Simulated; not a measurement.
Species: Ru III. Configuration: [Kr] 4d6 (the NIST ground configuration).

All-electron calculation, scalar-relativistic Kohn-Sham, OLYP, spin-unpolarised, spherical densities, point nucleus. Program: a radial shooting solver on a logarithmic mesh with Libxc functionals.

Energy parts (eV):
part                       energy
total                 -123312.763
kinetic                127520.839
electron-nucleus      -296628.350
Hartree                 49462.137
exchange-correlation    -3667.388

Orbitals (lengths in bohr, moments of r in powers of bohr; r(max) is where P^2 peaks):
| orbital | occ. | eigenvalue (eV) | <r> | <r^2> | r(max) |
|---|---|---|---|---|---|
| 1s | 2 | -21955.71 | 0.03344 | 0.001510 | 0.02172 |
| 2s | 2 | -3177.261 | 0.1457 | 0.02501 | 0.1229 |
| 2p | 6 | -2848.221 | 0.1269 | 0.01968 | 0.09824 |
| 3s | 2 | -576.7492 | 0.4024 | 0.1853 | 0.3616 |
| 3p | 6 | -468.5733 | 0.4026 | 0.1884 | 0.3548 |
| 3d | 10 | -294.7117 | 0.3834 | 0.1760 | 0.3006 |
| 4s | 2 | -96.6197 | 1.016 | 1.168 | 0.9136 |
| 4p | 6 | -66.5347 | 1.119 | 1.432 | 0.9811 |
| 4d | 6 | -24.1218 | 1.516 | 2.753 | 1.189 |
| 5s | 0 | -18.9037 | 2.822 | 8.970 | 2.461 |
| 5p | 0 | -13.6290 | 3.418 | 13.10 | 3.052 |

The highest occupied level is 4d at -24.122 eV. Summed over all electrons, <r^2> = 30.88 bohr^2, which gives a Langevin (diamagnetic) susceptibility term of -24.5 x 10^-6 cm^3/mol. For comparison, the ionisation energy in NIST's Atomic Spectra Database is 28.470 eV (semi-empirical). In exact Kohn-Sham theory the highest level is minus the ionisation energy, but local and semilocal functionals leave it too shallow, through self-interaction and a potential that decays too fast; potentials with the right tail come closer.

Beside tabulated values, note that spin-unpolarised runs miss the spin-polarisation part of the exchange energy of open shells.

The run behind this took 0.11 s on one thread (processor not recorded).
